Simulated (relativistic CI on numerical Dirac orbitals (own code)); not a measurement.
# Line list: Electric-dipole lines, Bk⁴⁺

Calculated at this level of theory: Dirac-Coulomb-Breit CI, KLI orbitals optimised for each configuration, model QED, valence Slater integrals scaled by 0.85, P86 correlation energy added to each configuration (own radial code, finite nucleus).

Configuration list (outside the closed core [Xe] 4f14 5d10 6s2): 5f⁷6p⁶, 5f⁶6p⁶6d, 5f⁶6p⁶7s, 5f⁹6p⁴, 5f⁸6p⁵, 5f⁶6p⁶8s, 5f⁶6p⁶9s. Levels of other configurations are missing.

```csv
λ vac (Å),Lower,Upper,A (s⁻¹),log gf,S velocity/length
764.65,5f⁷6p⁶ ⁸S°7/2 [1],5f⁶6p⁶6d ⁴I9/2 [396],4.00e+07,-1.46,0.65
770.94,5f⁷6p⁶ ⁸S°7/2 [1],5f⁶6p⁶6d ⁴I9/2 [386],1.95e+07,-1.76,0.63
814.06,5f⁷6p⁶ ⁸S°7/2 [1],5f⁶6p⁶6d ⁶P7/2 [353],2.93e+08,-0.63,0.60
814.18,5f⁷6p⁶ ⁸S°7/2 [1],5f⁶6p⁶6d ⁶H5/2 [352],4.31e+07,-1.59,0.68
822.46,5f⁷6p⁶ ⁸S°7/2 [1],5f⁶6p⁶6d ⁶H9/2 [346],3.96e+08,-0.40,0.72
824.37,5f⁷6p⁶ ⁸S°7/2 [1],5f⁶6p⁶6d ⁸P9/2 [345],2.25e+09,0.36,0.72
834.36,5f⁷6p⁶ ⁸S°7/2 [1],5f⁶6p⁶6d ⁸P7/2 [336],2.31e+09,0.29,0.73
837.82,5f⁷6p⁶ ⁸S°7/2 [1],5f⁶6p⁶6d ⁸P5/2 [333],8.54e+08,-0.27,0.65
842.00,5f⁷6p⁶ ⁸S°7/2 [1],5f⁶6p⁶6d ⁶H7/2 [332],9.84e+07,-1.08,0.74
853.76,5f⁷6p⁶ ⁸S°7/2 [1],5f⁶6p⁶6d ⁸P5/2 [324],1.71e+09,0.05,0.74
869.19,5f⁷6p⁶ ⁸S°7/2 [1],5f⁶6p⁶6d ⁶H5/2 [315],1.03e+08,-1.15,0.78
891.95,5f⁷6p⁶ ⁴D°7/2 [2],5f⁶6p⁶6d ⁴I9/2 [396],3.43e+08,-0.39,0.82
900.53,5f⁷6p⁶ ⁴D°7/2 [2],5f⁶6p⁶6d ⁴I9/2 [386],2.21e+08,-0.57,0.87
909.18,5f⁷6p⁶ ⁴D°7/2 [2],5f⁶6p⁶6d ⁶D9/2 [381],2.13e+07,-1.58,1.00
923.68,5f⁷6p⁶ ⁴D°7/2 [2],5f⁶6p⁶6d ⁴H9/2 [370],2.45e+07,-1.50,0.82
938.47,5f⁷6p⁶ ⁶I°7/2 [4],5f⁶6p⁶6d ⁴I9/2 [396],1.04e+08,-0.86,0.92
938.77,5f⁷6p⁶ ⁶P°5/2 [3],5f⁶6p⁶6d ⁶F3/2 [383],5.52e+07,-1.54,0.93
947.96,5f⁷6p⁶ ⁶I°7/2 [4],5f⁶6p⁶6d ⁴I9/2 [386],3.88e+07,-1.28,0.98
959.92,5f⁷6p⁶ ⁴D°7/2 [2],5f⁶6p⁶6d ⁶P7/2 [353],4.63e+07,-1.29,0.92
960.09,5f⁷6p⁶ ⁴D°7/2 [2],5f⁶6p⁶6d ⁶H5/2 [352],2.90e+07,-1.62,0.87
965.61,5f⁷6p⁶ ⁶I°7/2 [4],5f⁶6p⁶6d ⁶H5/2 [377],4.17e+07,-1.46,0.90
969.76,5f⁷6p⁶ ⁶I°17/2 [7],5f⁶6p⁶6d ⁶K15/2 [397],2.51e+07,-1.25,0.88
973.65,5f⁷6p⁶ ⁶I°7/2 [4],5f⁶6p⁶6d ⁴H9/2 [370],2.15e+07,-1.52,0.91
974.29,5f⁷6p⁶ ⁴D°7/2 [2],5f⁶6p⁶6d ⁸P9/2 [345],2.14e+07,-1.52,1.07
991.43,5f⁷6p⁶ ⁶I°17/2 [7],5f⁶6p⁶6d ⁸G15/2 [380],2.92e+07,-1.16,0.98
993.14,5f⁷6p⁶ ⁴D°7/2 [2],5f⁶6p⁶6d ⁸P5/2 [333],5.49e+07,-1.31,1.04
997.65,5f⁷6p⁶ ⁶I°15/2 [10],5f⁶6p⁶6d ⁶L13/2 [388],2.15e+07,-1.35,0.99
999.17,5f⁷6p⁶ ⁶P°5/2 [3],5f⁶6p⁶6d ⁶P7/2 [353],5.26e+07,-1.20,0.92
1003.2,5f⁷6p⁶ ⁶P°5/2 [3],5f⁶6p⁶6d ⁶F3/2 [350],5.86e+07,-1.45,0.99
1013.1,5f⁷6p⁶ ⁶I°9/2 [6],5f⁶6p⁶6d ⁶I7/2 [358],2.24e+07,-1.56,1.01
1014.2,5f⁷6p⁶ ⁶I°7/2 [4],5f⁶6p⁶6d ⁶H5/2 [352],3.08e+07,-1.55,0.97
1015.6,5f⁷6p⁶ ⁴D°7/2 [2],5f⁶6p⁶6d ⁸P5/2 [324],3.40e+07,-1.50,1.09
1030.3,5f⁷6p⁶ ⁶I°13/2 [9],5f⁶6p⁶6d ⁶H11/2 [368],4.87e+07,-1.03,1.08
1032.2,5f⁷6p⁶ ⁶I°11/2 [8],5f⁶6p⁶6d ⁶K9/2 [362],3.81e+07,-1.22,1.05
1033.5,5f⁷6p⁶ ⁶I°15/2 [10],5f⁶6p⁶6d ⁸G13/2 [369],2.87e+07,-1.19,1.11
1037.5,5f⁷6p⁶ ⁴D°7/2 [2],5f⁶6p⁶6d ⁶H5/2 [315],1.03e+08,-1.00,1.03
1045.5,5f⁷6p⁶ ⁶D°9/2 [11],5f⁶6p⁶6d ⁶F7/2 [365],3.05e+07,-1.40,1.14
1060.0,5f⁷6p⁶ ⁶I°13/2 [9],5f⁶6p⁶6d ⁶H11/2 [357],2.11e+07,-1.37,1.11
1071.5,5f⁷6p⁶ ⁶I°11/2 [8],5f⁶6p⁶6d ⁶H9/2 [346],3.94e+07,-1.17,1.11
1074.6,5f⁷6p⁶ ⁶I°9/2 [6],5f⁶6p⁶6d ⁶H7/2 [332],8.16e+07,-0.95,1.11
1074.8,5f⁷6p⁶ ⁶D°9/2 [11],5f⁶6p⁶6d ⁶P7/2 [353],3.88e+07,-1.27,1.22
1075.3,5f⁷6p⁶ ⁶P°5/2 [3],5f⁶6p⁶6d ⁸D3/2 [318],4.54e+07,-1.50,1.14
1076.4,5f⁷6p⁶ ⁶I°7/2 [4],5f⁶6p⁶6d ⁸P5/2 [324],3.60e+07,-1.43,1.13
1085.4,5f⁷6p⁶ ⁶G°11/2 [18],5f⁶6p⁶6d ⁶D9/2 [381],4.76e+07,-1.08,1.25
1101.0,5f⁷6p⁶ ⁶I°7/2 [4],5f⁶6p⁶6d ⁶H5/2 [315],3.65e+07,-1.40,1.07
```

Terms are leading LS components. Brackets give the number of a level in order of energy, since labels repeat. The list gives strong lines, with weight on those to low levels, among the lowest 400 of 9333 levels, so that lines to higher ones, which can be the strongest, are missing. Levels whose partners in the same complex of configurations lie outside the list can be far off, and so can their lines. Rates are taken at the computed energies, electric ones in the length gauge. A velocity-to-length ratio far from 1 marks an uncertain rate.

At this charge configurations can still be misplaced by up to about 7 % of their energy. Levels and lines within the n = 5 or 6 shells can be off by up to 10 % or somewhat more, and those that change n by about 2 %, since core polarisation is missing.

LS names give the leading component of a level, which can be under half, so a name can repeat, a term be missing and a line seem to break the LS rules.

Timing: the calculation behind this took 19 s of wall time on one thread (processor not recorded).
